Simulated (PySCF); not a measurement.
Structure and largest two-photon cross section among the few lowest singlets (linear parallel light, single beam, Lorentzian half width 0.1 eV, states within 0.08 eV summed)

Method: TDDFT CAM-B3LYP/aug-cc-pVDZ excited states, vertical, gas phase (PySCF). Geometry: PBE0-D3(BJ)/def2-SVP.

Each molecule in one low-energy conformer.

**Question.** How does the largest two-photon cross section among the few lowest singlets (linear parallel light, single beam, Lorentzian half width 0.1 eV, states within 0.08 eV summed) change along this series?
- Cc1cccc(=O)cc1 (H replaced by CH3)
- C=Cc1cccc(=O)cc1 (H replaced by vinyl)
- O=c1cccc([SiH3])cc1 (H replaced by SiH3)

**Answer.** 
| molecule | S1 (eV) | f(S1) | largest σ (GM) | at photon λ (nm) |
| --- | --- | --- | --- | --- |
| Cc1cccc(=O)cc1 | 3.94 | 0.084 | 0.9 | 532 |
| C=Cc1cccc(=O)cc1 | 3.74 | 0.202 | 10.8 | 465 |
| O=c1cccc([SiH3])cc1 | 3.89 | 0.089 | 0.8 | 526 |

The largest two-photon cross section among the few lowest singlets (linear parallel light, single beam, Lorentzian half width 0.1 eV, states within 0.08 eV summed) is lowest for O=c1cccc([SiH3])cc1 and highest for C=Cc1cccc(=O)cc1.

Cost: 3 timed runs behind this (inputs of 17 to 18 atoms) took 68 s to 2.6 min of wall time each, on one thread of Arm Neoverse V1 or Intel Xeon 6975P-C. The hosts were shared, so the times are rough.
